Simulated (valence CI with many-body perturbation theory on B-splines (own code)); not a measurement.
## Ds⁶⁺: E2, M1 decay

Calculated by relativistic CI+MBPT: four valence electrons over a frozen Dirac-Fock core [Rn] 5f14, a basis of 9 s, 9 p, 10 d, 8 f, 5 g, 3 h, 1 i functions for each j, with the one-electron correlation potential Σ1 (screened to all orders), the two-electron term Σ2, the three-electron term Σ3, Breit, model QED; selected single and double excitations, second order for the rest, scaled by the run's own slope (own B-spline code, finite nucleus).

No measured levels were compared; by estimate terms of the open shell hold to 2 to 4 % of their energy, and close levels can change places; different configurations can be misplaced against each other by 1,000 to 8,000 cm⁻¹. Core correlation moves these levels by up to 14000 cm⁻¹, and in measured spectra 5 to 20 % of such shifts remained as error; rates that hang on mixing are uncertain with them. The start configuration was taken from a lighter ion of the sequence.

Lines 1 to 50 of 120 in falling wavelength, among levels below 152530 cm⁻¹, chosen from the decays that carry over 1 % of a level's rate. Wavelengths and rates use the calculated energies, so an error of 2000 cm⁻¹ moves a line at 52670 Å by 110 % and its rate by three times that or more. Electric multipoles are in the length gauge, E1 and E2 with the static RPA response of the core. S is in atomic units (e²a₀⁴ for E2 and M2, e²a₀⁶ for E3), for M1 in squared Bohr magnetons. Weak lines are less certain than strong ones. Lines between different terms over intervals too small for the method are left out, as are lines whose strength nearly cancels. Intervals below about 2000 cm⁻¹, as at the head of this list, are uncertain by tens of per cent.

Levels are named by their leading jj configuration (3d3/2^4 stands for four electrons in 3d with j = 3/2), which in mixed levels can hold well under half, so a name can repeat and another be missing. Letters in brackets count levels of one name in rising energy.

```tsv
λ vac (Å)	Upper	Lower	Type	A (s⁻¹)	S (a.u.)
52670	(6d3/2^3 6d5/2) J=4	(6d3/2^3 6d5/2) J=2	E2	7.62e-08	2.48e-01
47460	(6d3/2^3 6d5/2) J=3	(6d3/2^3 6d5/2) J=4	M1	1.15e-01	3.19e+00
31030	(6d3/2^2 6d5/2^2) J=6	(6d3/2^2 6d5/2^2) J=5	M1	2.86e-01	4.12e+00
24970	(6d3/2^3 6d5/2) J=3	(6d3/2^3 6d5/2) J=2	M1	1.35e+00	5.45e+00
19600	(6d3/2^2 6d5/2^2) J=2 [b]	(6d3/2^2 6d5/2^2) J=1	M1	1.48e+00	2.07e+00
17290	(6d3/2^3 7s) J=2	(6d3/2^3 7s) J=1	M1	5.65e+00	5.41e+00
17230	(6d3/2^2 6d5/2^2) J=5	(6d3/2^2 6d5/2^2) J=4 [a]	M1	1.96e+00	4.08e+00
13050	(6d3/2^2 6d5/2^2) J=1	(6d3/2^2 6d5/2^2) J=0 [a]	M1	6.87e+00	1.70e+00
10320	(6d3/2^3 6d5/2) J=2	(6d3/2^3 6d5/2) J=1	M1	2.43e+01	4.95e+00
9606	(6d3/2^3 7s) J=1	(6d3/2^2 6d5/2^2) J=2 [b]	M1	1.93e+00	1.91e-01
9296	(6d3/2^2 6d5/2^2) J=4 [b]	(6d3/2^2 6d5/2^2) J=3 [a]	M1	1.13e+01	3.03e+00
9155	(6d3/2^2 6d5/2^2) J=2 [b]	(6d3/2^2 6d5/2^2) J=2 [a]	M1	5.98e+00	8.50e-01
8346	(6d3/2^2 6d5/2^2) J=4 [c]	(6d3/2^2 6d5/2^2) J=3 [b]	M1	5.90e+00	1.15e+00
8232	(6d3/2^2 6d5/2^2) J=4 [b]	(6d3/2^2 6d5/2^2) J=4 [a]	M1	2.88e+00	5.37e-01
7735	(6d3/2^2 6d5/2^2) J=2 [d]	(6d3/2^3 7s) J=1	M1	1.36e+01	1.16e+00
7279	(6d3/2^2 6d5/2^2) J=2 [d]	(6d3/2^2 6d5/2^2) J=2 [c]	M1	1.23e+01	8.79e-01
7083	(6d3/2^2 6d5/2 7s) J=3 [a]	(6d3/2^3 7s) J=2	M1	4.73e+01	4.36e+00
6446	(6d3/2^3 7s) J=1	(6d3/2^2 6d5/2^2) J=1	M1	1.22e+01	3.64e-01
6175	(6d3/2^3 7s) J=2	(6d3/2^2 6d5/2^2) J=2 [b]	M1	4.36e+00	1.90e-01
5848	(6d3/2^2 6d5/2 7s) J=3 [b]	(6d3/2^3 7s) J=2	M1	6.36e+01	3.30e+00
5830	(6d3/2 6d5/2^3) J=3 [a]	(6d3/2^2 6d5/2^2) J=4 [b]	M1	1.84e+01	9.45e-01
5734	(6d3/2^2 6d5/2^2) J=4 [a]	(6d3/2^3 6d5/2) J=3	M1	3.08e+01	1.94e+00
5635	(6d3/2^2 6d5/2^2) J=4 [c]	(6d3/2^2 6d5/2^2) J=5	M1	1.28e+01	7.63e-01
5311	(6d3/2^2 6d5/2^2) J=3 [a]	(6d3/2^3 6d5/2) J=3	M1	1.48e+02	5.75e+00
5125	(6d3/2 6d5/2^3) J=2 [a]	(6d3/2^2 6d5/2^2) J=2 [c]	M1	4.08e+01	1.02e+00
5116	(6d3/2^2 6d5/2^2) J=4 [a]	(6d3/2^3 6d5/2) J=4	M1	2.08e+02	9.29e+00
5020	(6d3/2^3 6d5/2) J=1	(6d3/2^4) J=0	M1	2.26e+02	3.18e+00
4907	(6d3/2^2 6d5/2^2) J=2 [a]	(6d3/2^3 6d5/2) J=2	M1	9.58e+01	2.10e+00
4872	(6d3/2^2 6d5/2^2) J=2 [c]	(6d3/2^2 6d5/2^2) J=2 [a]	M1	3.15e+01	6.75e-01
4624	(6d3/2^2 6d5/2^2) J=2 [d]	(6d3/2^2 6d5/2^2) J=3 [b]	M1	2.44e+01	4.48e-01
4599	(6d3/2 6d5/2^3) J=5	(6d3/2^2 6d5/2^2) J=4 [b]	M1	1.23e+02	4.86e+00
4512	(6d3/2^2 6d5/2^2) J=4 [c]	(6d3/2^2 6d5/2^2) J=3 [a]	M1	2.06e+01	6.31e-01
4379	(6d3/2^2 6d5/2^2) J=3 [a]	(6d3/2^3 6d5/2) J=2	M1	1.23e+02	2.69e+00
4315	(6d3/2^3 7s) J=1	(6d3/2^2 6d5/2^2) J=0 [a]	M1	1.72e+01	1.53e-01
4285	(6d3/2^2 6d5/2^2) J=2 [d]	(6d3/2^2 6d5/2^2) J=2 [b]	M1	1.93e+01	2.81e-01
4246	(6d3/2^2 6d5/2^2) J=4 [c]	(6d3/2^2 6d5/2^2) J=4 [a]	M1	1.89e+02	4.84e+00
4238	(6d3/2 6d5/2^3) J=1 [a]	(6d3/2^2 6d5/2^2) J=2 [b]	M1	5.45e+01	4.62e-01
4220	(6d3/2^2 6d5/2 7s) J=3 [b]	(6d3/2^2 6d5/2^2) J=2 [c]	M1	4.64e+01	9.05e-01
4022	(6d3/2 6d5/2^3) J=5	(6d3/2^2 6d5/2^2) J=6	M1	6.45e+01	1.71e+00
3945	(6d3/2^2 6d5/2^2) J=5	(6d3/2^3 6d5/2) J=4	M1	1.45e+02	3.64e+00
3897	(6d3/2 6d5/2^3) J=4 [a]	(6d3/2^2 6d5/2^2) J=5	M1	1.97e+01	3.89e-01
3817	(6d3/2^2 6d5/2^2) J=1	(6d3/2^3 6d5/2) J=2	M1	2.82e+02	1.74e+00
3663	(6d3/2^2 6d5/2^2) J=2 [b]	(6d3/2^3 6d5/2) J=3	M1	5.91e+00	5.38e-02
3663	(6d3/2^2 6d5/2^2) J=2 [b]	(6d3/2^3 6d5/2) J=3	E2	2.11e+00	6.21e+00
3650	(6d3/2 6d5/2^3) J=2 [a]	(6d3/2^2 6d5/2^2) J=3 [b]	M1	1.41e+02	1.27e+00
3649	(6d3/2 6d5/2^3) J=6	(6d3/2^2 6d5/2^2) J=6	M1	1.60e+02	3.76e+00
3583	(6d3/2 6d5/2^3) J=3 [a]	(6d3/2^2 6d5/2^2) J=3 [a]	M1	3.08e+02	3.67e+00
3568	(6d3/2^2 6d5/2 7s) J=3 [a]	(6d3/2^2 6d5/2^2) J=4 [b]	M1	3.38e+01	3.99e-01
3561	(6d3/2 6d5/2^3) J=5	(6d3/2^2 6d5/2^2) J=5	M1	1.01e+02	1.86e+00
3542	(6d3/2^2 6d5/2^2) J=0 [a]	(6d3/2^3 6d5/2) J=1	M1	8.43e+02	1.39e+00
```

Cost: the run behind this needed 5.3 min of wall time on one thread of Intel Xeon at 2.3 GHz. The host was shared with other jobs, which can slow a run.
